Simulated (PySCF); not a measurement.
# Small edits and their spectra

Starting compound: SMILES C=CC(=C)C(=C)CCF, C₈H₁₁F.

¹H NMR (500 MHz, computed): δ 6.76 (m, 1H), 5.75 (br s, 1H), 5.65 (m, 1H), 5.51 (m, 1H), 5.49 (m, 1H), 5.45 (m, 1H), 5.19 (br s, 1H), 4.58 (m, 2H), 2.86 (m, 2H). ¹³C{¹H} NMR (computed): δ 157.7 (C), 149.8 (C), 147.2 (CH), 124.7 (CH2), 124.6 (CH2), 123.1 (CH2), 86.0 (CH2), 47.6 (CH2).

- GFN2-xTB geometry
- PBE0/pcSseg-1 with gauge-including orbitals
- program: PySCF 2.14.0 with density-fitted response routines
- one computed conformer, isolated molecule, fast rotation and ring inversion assumed for equivalent nuclei, relativity neglected

Referencing at the same level of theory: ¹H (σ = 31.72 ppm) and ¹³C (σ = 186.93 ppm) against TMS. Splittings of carbon signals by F and P are missing where no couplings were computed. Where no couplings were computed, multiplicities follow the n + 1 count of equivalent neighbours, and m marks all less simple cases (inequivalent or close neighbours, rings, F or P nearby). Shifts are as computed. Against solution values, carbons near 30 ppm lie about +3 ppm off and those near 130 ppm about +5 ppm; carbons on Cl a further +6 ppm. Of 1211 compounds with measured shifts, 218 miss one by over three times the rms of a fit or turn the order of signals round; such compounds aren't used in these exercises. Carbons bonded to Cl come out too deshielded.

(1) What are the spectra after this edit: H2 added to a C-C multiple bond, giving `C=C(CC)C(=C)CCF`?

(2) What are the spectra after this edit: ring closed by a new C-C bond, giving `C=C1C[C@H](F)C(=C)C1=C`?

(3) What are the spectra after this edit: F replaced by Cl, giving `C=CC(=C)C(=C)CCCl`?

Answers

(1) ¹H NMR (500 MHz, computed): δ 5.59 (br s, 1H), 5.46 (m, 1H), 5.34 (m, 1H), 5.30 (br s, 1H), 4.67 (m, 2H), 2.92 (m, 2H), 2.38 (q, 2H), 0.95 (t, 3H). ¹³C{¹H} NMR (computed): δ 159.3 (C), 152.0 (C), 120.2 (CH2), 117.1 (CH2), 86.8 (CH2), 44.4 (CH2), 36.3 (CH2), 16.5 (CH3).

(2) ¹H NMR (500 MHz, computed): δ 6.18 (m, 1H), 5.95 (m, 1H), 5.94 (m, 1H), 5.93 (br s, 1H), 5.87 (m, 1H), 5.58 (m, 1H), 5.41 (br s, 1H), 2.92 (m, 1H), 2.78 (m, 1H). ¹³C{¹H} NMR (computed): δ 156.9 (C), 151.7 (C), 149.0 (C), 116.7 (CH2), 113.5 (CH2), 111.0 (CH2), 96.5 (CH), 43.1 (CH2).

(3) ¹H NMR (500 MHz, computed): δ 6.78 (m, 1H), 5.69 (br s, 1H), 5.68 (m, 1H), 5.53 (m, 1H), 5.50 (m, 1H), 5.39 (m, 1H), 5.17 (br s, 1H), 3.41 (t, 2H), 2.69 (t, 2H). ¹³C{¹H} NMR (computed): δ 157.4 (C), 152.1 (C), 147.5 (CH), 124.7 (CH2), 124.2 (CH2), 123.5 (CH2), 50.7 (CH2), 49.3 (CH2).

Cost: 4 timed runs behind this (PBE0/pcSseg-1 NMR shielding; inputs of 18 to 22 atoms) took 95 s to 2.6 min of wall time each, on one thread of Intel Xeon at 2.5 GHz. The hosts were shared with other jobs, which can slow a run.
